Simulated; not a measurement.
All-electron atom: the radium ion Ra9+ in [Xe] 4f14 5d10 6s1 (the NIST ground configuration). Calculated with a radial shooting solver on a logarithmic mesh with Libxc functionals: Dirac Kohn-Sham, BLYP, spin-unpolarised, spherical densities, finite nucleus; Fermi nuclear charge, rms radius 5.7211 fm.

Spin-orbit splittings of the eigenvalues, e(l+1/2) - e(l-1/2), with zeta = 2 splitting/(2l+1) and mean radii in bohr:

shell  occ.  splitting (eV)  zeta (eV)  <r> j=l-1/2  <r> j=l+1/2
2p        6            3076       2051      0.04920      0.05889
3p        6           700.2      466.8       0.1480       0.1655
3d       10           145.2      58.09       0.1431       0.1484
4p        6           178.4      118.9       0.3428       0.3784
4d       10           33.16      13.26       0.3777       0.3886
4f       14           8.255      2.359       0.3844       0.3900
5p        6           39.75      26.50       0.7637       0.8418
5d       10           5.877      2.351       0.9535       0.9800

Time and hardware: the calculation behind this took 0.12 s of wall time on one thread (processor not recorded).
